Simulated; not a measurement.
All-electron atom: Rn+ in [Xe] 4f14 5d9 6s2 6p5 6d1 (not the ground configuration). All-electron calculation, scalar-relativistic Kohn-Sham, PBE, spin-unpolarised, spherical densities, point nucleus. Program: a radial shooting solver on a logarithmic mesh with Libxc functionals.

Local quantities along the radius. ELF = 1/(1 + alpha^2) is the electron localisation function; alpha = (tau - tau_W)/tau_unif compares the Pauli kinetic energy density with that of the uniform gas; 4 pi r^2 rho is in e/bohr; -r V(r) is the screened charge that the Kohn-Sham potential presents (atomic units); r v_xc is r times the local exchange-correlation potential (hartree bohr). tau is taken from the large components.

r (bohr)	ELF	alpha	4 pi r^2 rho	-r V(r)	r v_xc
0.001291	0.999	0.02398	22.27	85.30	-0.1748
0.001515	0.999	0.02589	27.47	85.16	-0.1894
0.001777	0.999	0.02831	33.64	85.00	-0.2063
0.002086	0.999	0.03140	40.88	84.82	-0.2254
0.002448	0.999	0.03540	49.20	84.61	-0.2469
0.002872	0.998	0.04066	58.58	84.35	-0.2705
0.003371	0.998	0.04771	68.86	84.06	-0.2961
0.003956	0.997	0.05736	79.74	83.72	-0.3234
0.004642	0.995	0.07088	90.75	83.33	-0.3519
0.005404	0.992	0.08919	100.7	82.91	-0.3796
0.006342	0.986	0.1175	110.0	82.39	-0.4084
0.007442	0.975	0.1605	117.0	81.80	-0.4361
0.008734	0.951	0.2280	121.1	81.12	-0.4613
0.01025	0.899	0.3352	121.7	80.34	-0.4831
0.01203	0.797	0.5046	119.0	79.46	-0.5009
0.01411	0.636	0.7569	114.2	78.45	-0.5148
0.01656	0.463	1.076	109.5	77.32	-0.5261
0.01944	0.355	1.349	107.5	76.03	-0.5386
0.02263	0.338	1.400	110.8	74.67	-0.5637
0.02655	0.409	1.201	120.9	73.08	-0.6197
0.03116	0.546	0.9113	136.5	71.33	-0.6999
0.03657	0.675	0.6932	153.1	69.38	-0.7818
0.04291	0.739	0.5938	164.0	67.21	-0.8481
0.05036	0.723	0.6195	164.0	64.83	-0.8892
0.0591	0.612	0.7959	152.9	62.22	-0.9025
0.06935	0.442	1.124	137.9	59.40	-0.8971
0.08138	0.350	1.364	130.0	56.36	-0.9063
0.09474	0.408	1.204	135.3	53.33	-0.9824
0.1112	0.576	0.8580	149.4	49.98	-1.113
0.1305	0.697	0.6590	156.9	46.46	-1.213
0.1531	0.687	0.6754	145.1	42.81	-1.239
0.1797	0.511	0.9786	118.0	39.04	-1.189
0.2109	0.311	1.487	95.44	35.20	-1.119
0.2474	0.349	1.367	92.92	31.43	-1.192
0.2904	0.574	0.8621	104.1	27.73	-1.371
0.3408	0.708	0.6415	107.8	24.13	-1.489
0.3967	0.694	0.6647	93.43	20.93	-1.486
0.4655	0.541	0.9218	67.12	17.88	-1.377
0.5463	0.349	1.365	45.18	15.15	-1.238
0.6411	0.351	1.360	34.66	12.77	-1.203
0.7523	0.542	0.9187	30.64	10.72	-1.278
0.8829	0.651	0.7324	26.10	8.895	-1.303
1.036	0.581	0.8499	19.44	7.289	-1.238
1.216	0.417	1.183	13.12	5.927	-1.129
1.427	0.336	1.406	9.027	4.824	-1.048
1.661	0.418	1.179	6.920	4.017	-1.041
1.949	0.590	0.8341	5.409	3.353	-1.050
2.287	0.661	0.7158	3.925	2.819	-1.013
2.684	0.568	0.8726	2.491	2.388	-0.9180
3.15	0.328	1.431	1.378	2.051	-0.7885
3.697	0.119	2.722	0.6926	1.812	-0.6701
4.338	0.040	4.896	0.3398	1.654	-0.5806
5.091	0.018	7.340	0.1700	1.541	-0.5062
5.974	0.010	10.00	0.08332	1.454	-0.4398
6.955	0.005	14.32	0.03818	1.394	-0.3888
8.161	0.002	24.55	0.01381	1.330	-0.3281
9.578	0.000	51.59	0.003800	1.243	-0.2427
11.24	0.000	136.3	0.0007509	1.154	-0.1538
13.19	0.000	465.3	0.0001014	1.084	-0.08398

On this mesh the ELF has minima near r = 0.023, 0.081, 0.21, 0.55, 1.4 bohr, which separate the shells, and maxima near 0.043 (0.74), 0.13 (0.70), 0.34 (0.71), 0.88 (0.65), 2.3 (0.66).

Self-consistent cycle (total energy in hartree, residual of the potential): 1: -23546.41529, 1e+01; 2: -23553.31322, 6e+00; 3: -23554.32203, 1e+00; 4: -23554.12641, 2e-01; 5: -23554.13359, 3e-02; 6: -23554.14090, 1e-02; 7: -23554.14097, 2e-03; 8: -23554.14099, 1e-04; 9: -23554.14099, 7e-05; 10: -23554.14099, 3e-05; 11: -23554.14099, 1e-06; 12: -23554.14099, 5e-08; 13: -23554.14099, 2e-08; 14: -23554.14099, 1e-09.

Cost: the run behind this took 0.24 s of wall time on one thread (processor not recorded).
